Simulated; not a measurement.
Values are calculated unless marked as measured or tabulated.
Question: Valence configurations of neutral protactinium (all share [Rn]). Code: a radial shooting solver on a logarithmic mesh with Libxc functionals. Model: scalar-relativistic Kohn-Sham, SCAN, spin-polarised, spherical densities, finite nucleus; open shells are filled with parallel spins first (spin-orbit coupling, left out, can overturn this in heavy ions); meta-GGA in the generalised Kohn-Sham scheme; Fermi nuclear charge, rms radius 5.6995 fm. Order these by energy: 5f1 6d1 7s2 7p1; 5f4 6d1; 5f2 6d1 7s2; 5f2.5 6d1 7s1 7p0.5; 5f3 7s2; 5f2 6d1.5 7s1.5; 5f2 6d1 7s1 7p1; 5f1.5 6d1.5 7s2; 5f2 7s2 7p1.

Answer: From the lowest, in eV above it: 5f2 6d1 7s2 0.000; 5f1.5 6d1.5 7s2 0.178; 5f2 6d1.5 7s1.5 0.300; 5f3 7s2 0.807; 5f2.5 6d1 7s1 7p0.5 1.325; 5f2 6d1 7s1 7p1 1.818; 5f2 7s2 7p1 1.964; 5f1 6d1 7s2 7p1 3.619; 5f4 6d1 5.941. NIST lists [Rn] 5f2 6d1 7s2 as the ground configuration; this level of theory agrees among the configurations tried. The energies are those of spherical high-spin densities, not of single terms. No valid solution was reached for [Rn] 5f3 6d1 7s1.

Time and hardware: 10 timed runs behind this (1 unconverged or failed) lasted 0.47 to 4.8 s of wall time each (median 0.68 s), on one thread (processor not recorded).
